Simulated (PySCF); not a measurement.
# Electron correlation in Rf⁺ (rutherfordium, charge +1)

Starting occupation: [Rn] 5f14 6d1 7s2, 6d3/2 with m_j = +3/2. All numbers are calculated (PySCF 2.14, X2C-1e with screened-nucleus spin-orbit coupling, Gaussian nucleus, in dyall-v2z (26s23p16d12f, 259 functions)). Frozen: [Xe] 4f14 5d10 5f14; 11 electrons correlated; the 234 highest virtual spinors left out.

MP2 pair energies summed by pair of shells (mhartree):

| pair | energy | share (%) |
| --- | --- | --- |
| 6p3/2-6p3/2 | -46.81 | 22.9 |
| 6p1/2-6p3/2 | -32.86 | 16.1 |
| 6p3/2-7s1/2 | -32.17 | 15.8 |
| 6d3/2-6p3/2 | -17.30 | 8.5 |
| 6p3/2-6s1/2 | -16.22 | 8.0 |
| 7s1/2-7s1/2 | -13.72 | 6.7 |
| 6d3/2-7s1/2 | -9.51 | 4.7 |
| 6p1/2-7s1/2 | -8.24 | 4.0 |
| 6p1/2-6p1/2 | -6.94 | 3.4 |
| 6p1/2-6s1/2 | -6.94 | 3.4 |
| 6d3/2-6p1/2 | -5.58 | 2.7 |
| 6s1/2-6s1/2 | -3.86 | 1.9 |
| 6s1/2-7s1/2 | -2.12 | 1.0 |
| 6d3/2-6s1/2 | -1.71 | 0.8 |

Total MP2 correlation energy: -204.00 mhartree.

This basis was not built for core-valence correlation, so the inner-shell part is incomplete.

The PySCF run behind this took 1.3 s of wall time on 8 threads of Intel Xeon Platinum 8259CL. The host was shared, so the time is rough. Work shared with other runs, such as the integrals, isn't counted.
